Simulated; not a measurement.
Species: the samarium ion Sm+. Configuration: [Kr] 4d10 4f6.5 5s1.5 5p6 6s1 (fractional occupations, a model configuration). All-electron calculation, scalar-relativistic Kohn-Sham, Wu-Cohen GGA, spin-polarised, spherical densities, point nucleus; open shells are filled with parallel spins first (spin-orbit coupling, left out, can overturn this in heavy ions). Program: a radial shooting solver on a logarithmic mesh with Libxc functionals.

Unscreened Slater integrals over Kohn-Sham orbitals (hartree). They are taken over the spin-up orbitals. Empty in this configuration: 5d.

F0(6s,6s): 0.23600
F0(6s,4f): 0.30447
G3(6s,4f): 0.014143
F0(6s,5p): 0.29190
G1(6s,5p): 0.023530
F0(6s,5s): 0.29677
G0(6s,5s): 0.012597
F0(6s,5d): 0.26555
G2(6s,5d): 0.089653
F0(4f,4f): 0.93871
F2(4f,4f): 0.42790
F4(4f,4f): 0.26509
F6(4f,4f): 0.18979
F0(4f,5p): 0.63941
F2(4f,5p): 0.23293
G2(4f,5p): 0.13770
G4(4f,5p): 0.10266
F0(4f,5s): 0.71906
G3(4f,5s): 0.15341
F0(4f,5d): 0.42637
F2(4f,5d): 0.10731
F4(4f,5d): 0.053725
G1(4f,5d): 0.064217
G3(4f,5d): 0.046591
G5(4f,5d): 0.034234
F0(5p,5p): 0.54598
F2(5p,5p): 0.29313
F0(5p,5s): 0.58640
G1(5p,5s): 0.39024
F0(5p,5d): 0.39839
F2(5p,5d): 0.17814
G1(5p,5d): 0.19989
G3(5p,5d): 0.12197
F0(5s,5s): 0.63979
F0(5s,5d): 0.41194
G2(5s,5d): 0.11891
F0(5d,5d): 0.32960
F2(5d,5d): 0.16610
F4(5d,5d): 0.10759

Derived for the open shells (J is the average intra-shell exchange parameter used in DFT+U). 4f: F4/F2 = 0.620, F6/F2 = 0.444, J = (286 F2 + 195 F4 + 250 F6)/6435 = 0.03442 hartree.

Timing: the run behind this took 0.36 s of wall time on one thread (processor not recorded).
